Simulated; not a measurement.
`C[CH2][AlH][CH2]C` + `[SH][K]` → `C[S][K]` + `C[CH2][AlH][CH3]` at 700 K and 1 bar (substitution at a C–C bond).

Program: an electronic-structure code. Geometries: PBE0-D4/def2-TZVP. ΔE: electronic, gas phase. CBS: MP2 limit from def2 TZ/QZ plus the TZ coupled-cluster correction, frozen cores. For K outer-core shells are correlated without core-valence functions, which leaves a few kJ/mol of doubt a bond. Scalar relativity is left out up to krypton. Each species was taken in one conformer, which may not be the lowest.

| species | CCSD(T)/CBS energy (Eh) | H − E (kJ/mol) | S (J/(mol·K)) |
| --- | --- | --- | --- |
| `C[CH2][AlH][CH2]C` | -400.84332 | 456.2 | 534.4 |
| `[SH][K]` | -997.85519 | 51.5 | 309.5 |
| `C[S][K]` | -1037.10009 | 146.7 | 394.8 |
| `C[CH2][AlH][CH3]` | -361.58986 | 364.0 | 487.4 |

H − E and S are ideal-gas, rigid-rotor, harmonic terms from PBE0-D4/def2-TZVP, for one conformer and one mirror image of each species. 1 Eh = 2625.50 kJ/mol, R = 8.31446 J/(mol·K).

Problem. By hand: ΔE, ΔH, ΔS and ΔG.

Solution. ΔE = (-1037.10009) + (-361.58986) − (-400.84332) − (-997.85519) = 0.00856 Eh = 22.5 kJ/mol. Δ(H − E) = 146.7 + 364.0 − 456.2 − 51.5 = 3.0, so ΔH = 25.5 kJ/mol. ΔS = 394.8 + 487.4 − 534.4 − 309.5 = 38.3 J/(mol·K). ΔG = 25.5 − 700 × (38.3)/1000 = -1.3 kJ/mol.

Problem. By hand: the equilibrium constant, and the temperature at which ΔG would vanish if ΔH and ΔS stayed fixed.

Solution. log₁₀ K = −ΔG/(RT ln 10) = 0.1. ΔG = 0 at ΔH/ΔS = 666 K.

TΔS isn't small against ΔH here. The sign of ΔG lies within the doubt. A doubt of 5 kJ/mol in ΔE shifts log₁₀ K by 0.4 here. Other conformers and mirror images would add mixing entropy, several J/(mol·K) or more a flexible species. Modes under 60 cm⁻¹, often nearly free rotors, make the harmonic entropy too high. These are equilibria of isolated gas molecules and say nothing of rates. Largest T1 diagnostic: 0.009 (customary marks: 0.02 for closed shells, 0.045 for open ones).

Wall-clock times of runs on species here (3 to 16 atoms): PBE0-D4/def2-TZVP relaxation (4 runs), 7.5 to 31 s each; PBE0-D4/def2-TZVP vibrational analysis (4 runs), 9.5 s to 5 min each. They ran on 2 to 4 threads of various AMD EPYC, Arm Neoverse and Intel Xeon processors (where recorded). Some hosts were shared, so the times are rough. The program was a development build.
